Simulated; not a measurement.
These are the eigenvalues of the occupied orbitals of an atom or ion with whole-number occupations (eV). All-electron calculation, scalar-relativistic Kohn-Sham, LB94 model potential, spin-polarised, spherical densities, finite nucleus; Fermi nuclear charge, rms radius of each element as measured or else 0.836 A^(1/3) + 0.57 fm. Program: a radial shooting solver on a logarithmic mesh with Libxc functionals.

orbital  eigenvalue
1s        -110391.0
2s        -20608.05
2p        -17286.45
3s        -5278.209
3p        -4350.422
3d        -3514.159
4s        -1431.978
4p        -1129.569
4d        -814.0542
4f        -476.0713
5s        -422.3377
5p        -328.5057
5d        -227.3137
6s        -173.4918

Which element is it, and in what charge state? The configuration may be excited. Open shells, if any, are filled with parallel spins first.

Answer. Z = 90, thorium, charge +10: Th10+ in [Hg]. The list shows which subshells hold electrons but not how many an open one holds; the 1s level, -4056.8 hartree, gives Z - s = 90.1 by -(Z - s)^2/2, which with screening and relativity narrows Z to a few neighbours, and the depths of the outer levels then fix element, charge and occupations together.

The calculation behind this took 0.31 s of wall time on one thread (processor not recorded).
